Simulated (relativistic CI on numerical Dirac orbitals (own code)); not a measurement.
**Line list: Electric-dipole lines, Md⁶⁴⁺**

Method of calculation: Dirac-Coulomb-Breit CI, separate exchange-only KLI orbitals for each configuration, QED by a radiative potential, unscaled Slater integrals (own radial code, finite nucleus).

Configurations in the expansion (outside the closed core [Ar] 3d10): 4s²4p⁶4d, 4s²4p⁶4f, 4s²4p⁵4d², 4s²4p⁵4d4f, 4s4p⁶4d², 4s4p⁶4d4f, 4s²4p⁶5s, 4s²4p⁶5p, 4s²4p⁶5d, 4s²4p⁵4d5s, 4p⁶4d²4f, 4s²4p⁶5f, 4s4p⁶4f5s, 4s²4p⁵4d5p, 4s²4p⁶5g, 4s²4p⁵4d5d, 4s4p⁶4d5s, 4p⁶4d³, 4p⁵4d⁴, 4p⁵4d³4f, 4p⁶4d4f², 4p⁶4f³, 4p⁵4d²4f², 4p⁵4d4f³, 4p⁶4f²5s, 4s4p⁶4f², 4s4p⁵4f³, 4s4p⁶4f5p, 4s4p⁵4f²5p, 4p⁶4f²5p. Double excitations out of closed p, d and f shells are left out; levels of such configurations are missing from the list, as are those of other unlisted configurations, and high levels can miss mixing partners. These lack a partner that the ground configuration has and come out too high: 4s²4p⁵4d5s, 4s²4p⁵4d5p, 4s²4p⁵4d5d, 4s²4p⁶5d, 4s²4p⁶5f.

```tsv
λ vac (Å)	Lower	Upper	A (s⁻¹)	E lower (eV)	E upper (eV)
6.1198	4s²4p⁶4d ²D5/2 [2]	4s²4p⁵4d5d ²F°7/2 [370]	4.37e+13	97.75	2123.69
6.1203	4s²4p⁶4d ²D3/2 [1]	4s²4p⁵4d5d ²F°5/2 [325]	5.63e+13	0.00	2025.78
6.1206	4s²4p⁶4d ²D5/2 [2]	4s²4p⁵4d5d ²P°3/2 [369]	6.26e+13	97.75	2123.44
6.1367	4s²4p⁶4d ²D5/2 [2]	4s²4p⁵4d5d ²D°5/2 [364]	3.94e+13	97.75	2118.11
6.5223	4s²4p⁶4d ²D3/2 [1]	4s²4p⁶5f ²F°5/2 [289]	5.34e+13	0.00	1900.93
6.8196	4s²4p⁶4d ²D5/2 [2]	4s²4p⁶5f ²F°7/2 [290]	6.10e+13	97.75	1915.81
7.7768	4s²4p⁶4f ²F°7/2 [24]	4s²4p⁶5g ²G9/2 [327]	8.96e+13	432.35	2026.63
7.7899	4s²4p⁶4f ²F°5/2 [23]	4s²4p⁶5g ²G7/2 [320]	6.54e+13	429.03	2020.62
8.0490	4s²4p⁶4d ²D5/2 [2]	4s²4p⁵4d5s ²D°5/2 [240]	2.12e+13	97.75	1638.11
8.0797	4s²4p⁶4d ²D3/2 [1]	4s²4p⁵4d5s ²F°5/2 [225]	2.05e+13	0.00	1534.52
8.1105	4s²4p⁶4d ²D5/2 [2]	4s²4p⁵4d5s ²F°7/2 [236]	2.08e+13	97.75	1626.44
15.448	4s²4p⁶4d ²D3/2 [1]	4s²4p⁵4d² ²D°3/2 [95]	2.78e+13	0.00	802.57
15.540	4s²4p⁶4d ²D5/2 [2]	4s²4p⁵4d² ²P°3/2 [118]	1.78e+13	97.75	895.57
15.562	4s²4p⁶4f ²F°7/2 [24]	4s²4p⁵4d4f ²G9/2 [154]	1.22e+13	432.35	1229.09
15.591	4s²4p⁶4d ²D5/2 [2]	4s²4p⁵4d² ²F°7/2 [117]	1.77e+13	97.75	892.96
15.648	4s²4p⁶4d ²D5/2 [2]	4s²4p⁵4d² ²D°5/2 [116]	1.84e+13	97.75	890.10
16.188	4s²4p⁶4d ²D3/2 [1]	4s²4p⁵4d² ⁴G°5/2 [71]	4.71e+12	0.00	765.89
17.391	4s²4p⁵4d² ²H°11/2 [13]	4s4p⁶4d² ²G9/2 [130]	9.69e+12	360.15	1073.09
17.402	4s²4p⁵4d² ²G°7/2 [6]	4s4p⁶4d² ⁴F5/2 [124]	1.11e+13	263.08	975.56
17.483	4s²4p⁵4d² ⁴G°9/2 [9]	4s4p⁶4d² ⁴F7/2 [127]	9.72e+12	352.99	1062.17
28.899	4s²4p⁶4d ²D3/2 [1]	4s²4p⁶4f ²F°5/2 [23]	5.26e+12	0.00	429.03
29.683	4s²4p⁵4d² ⁴F°5/2 [5]	4s²4p⁵4d4f ⁴G7/2 [45]	1.86e+12	261.60	679.30
29.918	4s²4p⁵4d² ²G°7/2 [6]	4s²4p⁵4d4f ²H9/2 [44]	2.36e+12	263.08	677.50
30.291	4s²4p⁵4d² ²H°11/2 [13]	4s²4p⁵4d4f ²I13/2 [74]	2.02e+12	360.15	769.47
30.883	4s²4p⁶4d ²D3/2 [1]	4s²4p⁵4d² ²P°1/2 [22]	3.80e+12	0.00	401.46
30.925	4s²4p⁶4d ²D5/2 [2]	4s²4p⁵4d² ²D°5/2 [33]	4.43e+12	97.75	498.67
31.170	4s²4p⁶4d ²D5/2 [2]	4s²4p⁵4d² ²P°3/2 [32]	3.29e+12	97.75	495.51
31.558	4s²4p⁶4d ²D3/2 [1]	4s²4p⁵4d² ²D°3/2 [21]	3.14e+12	0.00	392.88
32.098	4s²4p⁶4d ²D5/2 [2]	4s²4p⁵4d² ²F°7/2 [31]	2.36e+12	97.75	484.02
32.860	4s²4p⁶4f ²F°5/2 [23]	4s²4p⁵4d4f ²G7/2 [97]	3.89e+12	429.03	806.34
```

Terms are leading LS components. Brackets give the number of a level in order of energy, since labels repeat. The list gives strong lines, with weight on those to low levels, without lines whose two gauges differ by over a factor of 2.5, among the lowest 400 of 8280 levels, so that lines to higher ones, which can be the strongest, are missing. Levels whose partners in the same complex of configurations lie outside the list can be far off, and so can their lines. Rates are taken at the computed energies, electric ones in the length gauge.

At this charge energies of transitions that change n are usually good to better than 1 %, and those within a shell (Δn = 0) to a few per cent.

LS names give the leading component of a level, which can be under half, so a name can repeat, a term be missing and a line seem to break the LS rules.

Timing: the run behind this took 11 s on one thread of Intel Xeon 6975P-C (Granite Rapids). The host was shared with other jobs, which can slow a run.
